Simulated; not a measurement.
Cost and result for the atomization energy of `C[Si@H](N)[Si@@H](N)F` (15 atoms, 14 bonds).

```xyz
15

C     0.675   -0.920    1.710
Si    0.225    0.625    0.759
N    -1.500    0.813    0.829
Si    0.673    0.382   -1.529
N    -0.380   -0.845   -2.063
F     0.426    1.807   -2.252
H     1.755   -1.081    1.693
H     0.370   -0.837    2.757
H     0.190   -1.797    1.276
H     1.000    1.769    1.337
H    -1.958    0.708    1.723
H    -1.916    1.582    0.325
H     2.052   -0.003   -1.925
H    -1.308   -0.914   -1.677
H    -0.304   -1.288   -2.963
```

Charge 0, multiplicity 1. The structure was optimised at the PBE0-D4/def2-TZVP level. It is one conformer, not always the lowest. Program: an electronic-structure code. All runs use 2 threads of an AMD EPYC 7R13 on a shared host and a share of an NVIDIA H100 80 GB. Times are those of one run each, without the atoms' runs, and a repeat can differ threefold. Electronic energies, without spin–orbit coupling; frozen cores. CCSD(T)/CBS adds CCSD(T) − MP2 in def2-TZVPP to the MP2 limit, and its time is that of the two runs behind it. T1 = 0.011. B3LYP takes the VWN-RPA correlation (the form of Gaussian; ORCA's B3LYP/G).

CCSD(T)/CBS is a level of theory with its own doubt, some kJ/mol a heavy atom from the limit and from the frozen cores, so smaller differences don't rank the functionals.

```csv
level,functions,wall time,atomization (kcal/mol),difference from CCSD(T)/CBS,per bond
PBE0-D4/def2-TZVPP,334,2 s,1282.0,-9.2,-0.7
B3LYP-D4/def2-TZVPP (with forces),334,2.5 s,1291.1,-0.1,0.0
PBE-D4/def2-TZVPP (with forces),334,2.6 s,1301.8,10.6,0.8
r2SCAN-D4/def2-TZVPP (with forces),334,2.6 s,1284.8,-6.4,-0.5
B2PLYP/def2-TZVPP,334,2.7 s,1274.0,-17.2,-1.2
ωB97X-V/def2-TZVPP,334,3.1 s,1296.6,5.4,0.4
ωB97M-V/def2-TZVPP (with forces),334,3.9 s,1293.4,2.2,0.2
MP2/def2-QZVPP,638,4.2 s,1288.9,-2.3,-0.2
CCSD(T)/def2-TZVPP,334,6.5 s,1251.8,-39.4,-2.8
CCSD(T)/CBS(def2),–,11 s,1291.2,0.0,0.0
```

The D4 term adds +13.3 kcal/mol with B3LYP and +7.1 kcal/mol with PBE0; it sums over pairs of atoms, weighted by their polarisabilities, and B3LYP, whose exchange is more repulsive, gets the larger term. In def2-TZVPP, CCSD(T) changes the Hartree–Fock value by +322.7 kcal/mol (the triples alone add +16.5 kcal/mol) and MP2 changes it by +336.1 kcal/mol; breaking electron pairs costs correlation energy, which Hartree–Fock lacks. From PBE to PBE0 (25 % exact exchange), in def2-TZVPP and without D4, the atomization energy moves by −18.6 kcal/mol: exact exchange takes away binding that semilocal exchange gives to molecules.
